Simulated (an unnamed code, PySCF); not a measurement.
In(F)(Cl)(vinyl) (C2H3ClFIn), SMILES C=[CH][In]([F])[Cl].

Coordinates come from a B3LYP-D3(BJ)/def2-SVP optimisation. The structure was generated by enumeration; whether it is a known compound was not checked. The def2 effective core potentials stand for the cores of In; spin–orbit coupling is left out. One conformer was computed; it need not be the lowest.

Vertical ionisation energy (IE) and electron affinity (EA) in eV. Rows of orbital energies are one-electron estimates. Where ΔSCF, EOM or ADC give a negative EA the extra electron is unbound and the value depends on the basis.

```tsv
level	IE	EA
−ε(HOMO), −ε(LUMO), ωB97X/def2-TZVP (PySCF)	11.07	0.05
−ε(HOMO), −ε(LUMO), PBE/def2-TZVP (PySCF)	7.36	2.77
ΔSCF, CAM-B3LYP/def2-SVPD (unnamed code), final states of multiplicity 2 and 2	11.06	0.44
ΔSCF, PBE/def2-SVPD (unnamed code), final states of multiplicity 2 and 2	10.35	0.52
```

What vertical singlet–triplet gap does ΔSCF give with CAM-B3LYP/def2-SVPD (unnamed code) and with PBE/def2-SVPD (unnamed code)? (The exact figures need the calculation; the answer reports its results.)

4.16 and 4.21 eV (triplet above singlet where positive).
